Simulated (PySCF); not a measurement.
## A small calculation by hand: oscillator strength and radiative lifetime

In(F)(OH)2(SH2) (FH₄InO₂S), SMILES S.[OH][In]([OH])[F] (of its parts, which are bonded in the computed structure), neutral, multiplicity 1.

Coordinates come from a B3LYP-D3(BJ)/def2-SVP optimisation. The def2 effective core potentials stand for the cores of In; spin–orbit coupling is left out. Other conformers were not sampled.

TDA-M06-2X/def2-SVPD (PySCF) puts the first singlet state with f over 0.02 at 5.71 eV (vertical), with the transition dipole (-0.430, -0.186, -0.241) in atomic units.

**Question.** Find the oscillator strength, the wavelength and the radiative lifetime that this transition would have in vacuum if emission retraced absorption.

**Answer.** 
|μ|² = 0.2776 au, so |μ| = 1.34 D. ΔE = 5.71/27.211 = 0.2098 hartree. f = (2/3) ΔE |μ|² = 0.039 (the program prints 0.039).
λ = 1239.84/5.71 = 217 nm; ν = 46054 cm⁻¹.
Einstein's coefficient A = 0.6670 ν² f s⁻¹ (ν in cm⁻¹) = 5.5e7 s⁻¹, so τ = 1/A = 18 ns. This state is S1. The figure is the radiative limit of this one transition; relaxation, internal conversion, crossing to triplets and a medium change what is measured.
